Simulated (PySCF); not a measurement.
A species of formula C6H14NOP has this rotational fingerprint, computed with PBE0/pcSseg-1 in PySCF (dipole) on a GFN2-xTB geometry, gas phase:

- Rotational constants: A = 2083, B = 1130, C = 975.4 MHz
- Dipole components: |μa| = 0.40 D, |μb| = 3.68 D, |μc| = 1.38 D
- Inertial defect: -171.83 u·Å²
- κ: -0.72

Question: Which candidate fits, each taken in the one conformer that was computed?
A. `[CH2:1]=[CH:2][CH2:3][P@@:4]([CH3:5])(=[O:6])[N:7]([CH3:8])[CH3:9]` with C1–C2–C3–P4 -93°, C2–C3–P4–C5 56°, C3–P4–N7–C8 -100°
B. `[CH3:1][C@@H:2]1[CH2:3][CH2:4][P@@:5]1(=[O:6])[N:7]([CH3:8])[CH3:9]` with C4–P5–N7–C8 49°
C. `[CH3:1][P:2]([CH3:3])(=[O:4])[N:5]1[CH2:6][CH2:7][CH2:8][CH2:9]1` with C1–P2–N5–C6 -71°, P2–N5–C6–C7 -102°, N5–C6–C7–C8 -14°, C6–C7–C8–C9 -10°, C7–C8–C9–N5 30°

Answer: B. It is C[C@@H]1CC[P@@]1(=O)N(C)C, an asymmetric top, point group C1. The candidates at the same level (rigid rotor, commonest isotopes):

| SMILES | A (MHz) | B (MHz) | C (MHz) | μa (D) | μb (D) | μc (D) | Δ (u·Å²) | point group | rotor |
| --- | --- | --- | --- | --- | --- | --- | --- | --- | --- |
| CP(C)(=O)N1CCCC1 | 2282 | 1083 | 1016 | 2.19 | 3.57 | 0.78 | -190.65 | C1 | asymmetric top |
| C=CC[P@@](C)(=O)N(C)C | 1832 | 1091 | 914.9 | 1.85 | 3.35 | 1.03 | -186.57 | C1 | asymmetric top |
| C[C@@H]1CC[P@@]1(=O)N(C)C | 2083 | 1130 | 975.4 | 0.40 | 3.68 | 1.38 | -171.83 | C1 | asymmetric top |

`C=CC[P@@](C)(=O)N(C)C` has A 12 % too low; `CP(C)(=O)N1CCCC1` has A 10 % too high. No structure here is proved a minimum.

Timing: 3 timed runs behind this (PBE0/pcSseg-1 NMR shielding; inputs of 23 atoms) took 41 s to 2.4 min of wall time each, on one thread (processor not recorded).
